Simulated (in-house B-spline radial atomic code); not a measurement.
Successive ionisation energies of copernicium; each step leads to the configuration of the next row (after the last: [Kr] 4d10 4f10). Dirac energy differences include first-order Breit, QED and recoil terms. NIST's values go from ground level to ground level; the uncertainty of those that are theory runs from under 0.1 % in few-electron ions to several per cent in heavy many-electron ones. Computed with a radial B-spline atomic code at the basis-set limit: Dirac-Hartree-Fock, average of the configuration, finite nuclei.

For ions that NIST doesn't list, the configuration is carried over from the isoelectronic series.

| ion | configuration | ionisation energy (eV) | highest orbital | largest mean radius (bohr) |
| --- | --- | --- | --- | --- |
| Cn36+ | [Xe] 4f14 5d8 | 1293.6 | 5d5/2 | 0.53981 |
| Cn37+ | [Xe] 4f14 5d7 | 1336.2 | 5d5/2 | 0.53654 |
| Cn38+ | [Xe] 4f14 5d6 | 1379.3 | 5d5/2 | 0.53331 |
| Cn39+ | [Xe] 4f14 5d5 | 1422.7 | 5d5/2 | 0.53014 |
| Cn40+ | [Xe] 4f14 5d4 | 1466.5 | 5d5/2 | 0.52701 |
| Cn41+ | [Xe] 4f14 5d3 | 1510.7 | 5d5/2 | 0.52394 |
| Cn42+ | [Xe] 4f14 5d2 | 1555.2 | 5d5/2 | 0.5209 |
| Cn43+ | [Xe] 4f14 5d1 | 1600.1 | 5d5/2 | 0.51792 |
| Cn44+ | [Xe] 4f14 | 1926.9 | 5p3/2 | 0.49222 |
| Cn45+ | [Kr] 4d10 4f14 5s2 5p5 | 1975.2 | 5p3/2 | 0.48954 |
| Cn46+ | [Kr] 4d10 4f14 5s2 5p4 | ? | ? | ? |
| Cn47+ | [Kr] 4d10 4f14 5s2 5p3 | ? | ? | ? |
| Cn48+ | [Kr] 4d10 4f14 5s2 5p2 | 2121.8 | 5p3/2 | 0.48274 |
| Cn49+ | [Kr] 4d10 4f14 5s2 5p1 | 2171.4 | 5p3/2 | 0.48053 |
| Cn50+ | [Kr] 4d10 4f14 5s2 | 2511.5 | 5s1/2 | 0.41991 |
| Cn51+ | [Kr] 4d10 4f14 5s1 | 2568.3 | 5s1/2 | 0.41808 |
| Cn52+ | [Kr] 4d10 4f14 | 3055.7 | 4f7/2 | 0.26146 |
| Cn53+ | [Kr] 4d10 4f13 | ? | ? | ? |
| Cn54+ | [Kr] 4d10 4f12 | 3240.8 | 4f7/2 | 0.25891 |
| Cn55+ | [Kr] 4d10 4f11 | 3334.9 | 4f7/2 | 0.25791 |

Problem. Fill in the row of Cn46+.

Solution. ionisation energy (eV): 2023.7; highest orbital: 5p3/2; largest mean radius (bohr): 0.48724.

Problem. Fill in the row of Cn47+.

Solution. ionisation energy (eV): 2072.6; highest orbital: 5p3/2; largest mean radius (bohr): 0.48498.

Problem. Fill in the row of Cn53+.

Solution. ionisation energy (eV): 3147.7; highest orbital: 4f7/2; largest mean radius (bohr): 0.26014.

Time and hardware: 21 timed runs behind this took 0.62 to 1.6 s of wall time each (median 0.94 s), on one thread (processor not recorded).
